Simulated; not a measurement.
Problem. Ionisation ladder of nobelium, from No LXVII to No LXXXVIII. Each ion is in the ground configuration listed by NIST, and IE = E(next ion) - E(this ion). Calculated with a radial shooting solver on a logarithmic mesh with Libxc functionals: scalar-relativistic Kohn-Sham, r2SCAN, spin-polarised, spherical densities, finite nucleus; open shells are filled with parallel spins first (spin-orbit coupling, left out, can overturn this in heavy ions); meta-GGA in the generalised Kohn-Sham scheme; Fermi nuclear charge, rms radius 5.9 fm (estimated from 0.836 A^(1/3) + 0.57 fm).

| species | configuration | IE, Delta-SCF (eV) | -e(HOMO) (eV) | HOMO | <r> HOMO (bohr) |
|---|---|---|---|---|---|
| No LXVII | [Kr] | 4994.4 | 4957.2 | 4p | 0.264 |
| No LXVIII | [Ar] 3d10 4s2 4p5 | ? | 5040.1 | 4p down | 0.263 |
| No LXIX | [Ar] 3d10 4s2 4p4 | 5155.9 | 5121.0 | 4p down | 0.262 |
| No LXX | [Ar] 3d10 4s2 4p3 | 5269.9 | 5231.7 | 4p up | 0.261 |
| No LXXI | [Ar] 3d10 4s2 4p2 | ? | 5316.1 | 4p up | 0.260 |
| No LXXII | [Ar] 3d10 4s2 4p1 | 5434.2 | 5398.4 | 4p up | 0.259 |
| No LXXIII | [Ar] 3d10 4s2 | 6133.5 | 6100.0 | 4s | 0.244 |
| No LXXIV | [Ar] 3d10 4s1 | 6232.8 | 6199.0 | 4s up | 0.243 |
| No LXXV | [Ar] 3d10 | ? | 9731.5 | 3d | 0.117 |
| No LXXVI | [Ar] 3d9 | 10009.8 | 9921.8 | 3d down | 0.117 |
| No LXXVII | [Ar] 3d8 | 10200.8 | 10112.6 | 3d down | 0.116 |
| No LXXVIII | [Ar] 3d7 | 10392.1 | 10303.8 | 3d down | 0.116 |
| No LXXIX | [Ar] 3d6 | 10583.2 | 10495.1 | 3d down | 0.115 |
| No LXXX | [Ar] 3d5 | 10849.2 | 10757.2 | 3d up | 0.114 |
| No LXXXI | [Ar] 3d4 | 11047.9 | 10955.6 | 3d up | 0.114 |
| No LXXXII | [Ar] 3d3 | 11247.0 | 11154.5 | 3d up | 0.113 |
| No LXXXIII | [Ar] 3d2 | 11446.3 | 11353.8 | 3d up | 0.113 |
| No LXXXIV | [Ar] 3d1 | 11645.5 | 11553.1 | 3d up | 0.112 |
| No LXXXV | [Ar] | ? | 12789.9 | 3p | 0.124 |
| No LXXXVI | [Ne] 3s2 3p5 | 13043.9 | 12966.3 | 3p down | 0.124 |
| No LXXXVII | [Ne] 3s2 3p4 | 13215.0 | 13140.3 | 3p down | 0.123 |
| No LXXXVIII | [Ne] 3s2 3p3 | 13461.0 | 13379.9 | 3p up | 0.123 |

Estimate the withheld Delta-SCF values.

Solution. No LXVIII: 5076.5 eV (NIST 4930); No LXXI: 5353.4 eV (NIST 5750); No LXXV: 9819.3 eV (NIST 9680); No LXXXV: 12868.0 eV (NIST 12420).

Time and hardware: 23 timed runs behind this needed 0.09 to 0.18 s of wall time each (median 0.13 s), on one thread (processor not recorded).
